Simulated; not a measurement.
Input (B2PLYP/def2-TZVPD):

Input:
```yaml
crystal:
  periodic: [false, false, false]
  atoms:
    - {symbol: C, position_ang: [-0.70739095, 1.40696469, -0.75268804]}
    - {symbol: Si, position_ang: [1.05556192, 1.43158572, -0.49864700]}
    - {symbol: C, position_ang: [1.76747712, -0.32945434, -0.28639303]}
    - {symbol: Si, position_ang: [0.71023101, -1.37926594, 0.83735708]}
    - {symbol: C, position_ang: [-1.03533119, -1.48594922, 0.18595908]}
    - {symbol: Si, position_ang: [-1.83150066, 0.24032585, -0.01209568]}
    - {symbol: H, position_ang: [-1.15015388, 2.30109546, -1.19075523]}
    - {symbol: H, position_ang: [1.81776143, 2.08496070, -1.62650309]}
    - {symbol: H, position_ang: [1.65525996, 2.15203299, 0.69882349]}
    - {symbol: H, position_ang: [1.79696846, -0.80931939, -1.27019447]}
    - {symbol: H, position_ang: [2.79380735, -0.27697961, 0.09038840]}
    - {symbol: H, position_ang: [1.30415977, -2.75111507, 1.00276753]}
    - {symbol: H, position_ang: [0.70627258, -0.80652486, 2.21615351]}
    - {symbol: H, position_ang: [-1.65164609, -2.11126279, 0.83957246]}
    - {symbol: H, position_ang: [-1.00131418, -1.96394689, -0.79860506]}
    - {symbol: H, position_ang: [-2.39170326, 0.48217487, 1.38085073]}
    - {symbol: H, position_ang: [-3.10803381, 0.05247888, -0.79636791]}
basis:
  gaussian:
    orbitals: def2-TZVPD
hamiltonian:
  xc: {name: B2PLYP}
total_charge: -1
magnetization: {spin_polarized: false}
correlation: {electrons: outside_noble_gas}
```

Output:

```
WARN dft: RAYON_NUM_THREADS=8 ignored (pool sized by the plan → 8); use --threads N
Functional definition: B2PLYP
integrals: 1.57 GiB planned
2309 factors; integrals over basis functions are off by at most 1.1e-3 eV
mean field: 3.07 GiB planned
mean field evaluation 1: about -26898.4219 eV, gradient 5.4e1 eV
mean field evaluation 2: about -26898.4551 eV, gradient 5.4e1 eV
mean field evaluation 4: about -26905.0612 eV, gradient 7.9e0 eV
mean field evaluation 8: about -26905.2355 eV, gradient 5.8e-1 eV
mean field evaluation 16: about -26905.2365 eV, gradient 1.3e-4 eV
mean field -26905.23648038 eV, -988.7492036296 hartree, gradient 2.0e-6 eV, S^2 0.000000; 0 other end points of the search recorded, 0 dependent functions left out
18 core orbitals not correlated
reference -26905.23673146 eV, -988.7492128566 hartree; 18, 18 occupied and 303, 303 virtual orbitals, 2309 factors
second order -29.61643419 eV of doubles, -0.00000000 eV of singles
Total energy: -26913.23316869 eV, -989.0430765047 hartree
```
